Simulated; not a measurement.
Species: the lawrencium ion Lr4+. Configuration: [Rn] 5f12.5 6f0.5 (fractional occupations, a model configuration). Calculated with a radial shooting solver on a logarithmic mesh with Libxc functionals: scalar-relativistic Kohn-Sham, LDA (Slater exchange, Perdew-Wang correlation), spin-unpolarised, spherical densities, finite nucleus; Fermi nuclear charge, rms radius 5.95 fm (estimated from 0.836 A^(1/3) + 0.57 fm).

X-ray form factor f0, the Fourier transform of the density (f0(0) = 99):

| sin(theta)/lambda (1/angstrom) | f0 (electrons) |
|---|---|
| 0.05 | 98.114 |
| 0.1 | 95.693 |
| 0.15 | 92.197 |
| 0.2 | 88.010 |
| 0.25 | 83.442 |
| 0.3 | 78.779 |
| 0.4 | 70.003 |
| 0.5 | 62.567 |
| 0.6 | 56.475 |
| 0.8 | 47.217 |
| 1 | 40.478 |
| 1.25 | 34.165 |
| 1.5 | 29.156 |
| 2 | 21.376 |

The calculation behind this took 0.22 s of wall time on one thread (processor not recorded).
